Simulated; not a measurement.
Results of a calculation; reference values are marked as such.
Neutral dubnium, configuration [Rn] 5f14 6d3 7p2 (not the ground configuration). Code: a radial shooting solver on a logarithmic mesh with Libxc functionals. Model: scalar-relativistic Kohn-Sham, BLYP, spin-polarised, spherical densities, point nucleus; open shells are filled with parallel spins first (spin-orbit coupling, left out, can overturn this in heavy ions).

Local quantities along the radius. ELF = 1/(1 + alpha^2) is the electron localisation function; alpha = (tau - tau_W)/tau_unif compares the Pauli kinetic energy density with that of the uniform gas (summed over spins). tau is taken from the large components.

```
   r/bohr * ELF (the largest magnitude, 1, reaches the edge; | marks zero)
0.0004769 |                                                      *
 0.000662 |                                                      *
 0.000919 |                                                      *
 0.001276 |                                                      *
 0.001771 |                                                      *
 0.002458 |                                                      *
 0.003413 |                                                      *
 0.004738 |                                                     *
 0.006577 |                                                  *
  0.00913 |                                       *
  0.01267 |                     *
  0.01759 |                   *
  0.02442 |                                 *
   0.0339 |                                        *
  0.04707 |                             *
  0.06534 |                   *
   0.0907 |                                   *
   0.1259 |                               *
   0.1748 |                  *
   0.2426 |                                     *
   0.3368 |                          *
   0.4676 |                    *
   0.6491 |                                  *
    0.901 |                         *
    1.251 |                           *
    1.736 |                       *
     2.41 |           *
    3.346 |                 *
    4.645 |                         *
    6.448 |                   *
    8.951 |    *
    12.43 *
```

On this mesh the ELF has minima near r = 0.015, 0.065, 0.17, 0.40, 2.4 bohr, which separate the shells, and maxima near 0.034 (0.75), 0.11 (0.70), 0.24 (0.69), 0.65 (0.64), 1.5 (0.52), 4.6 (0.48).

The calculation behind this took 0.47 s of wall time on one thread (processor not recorded).
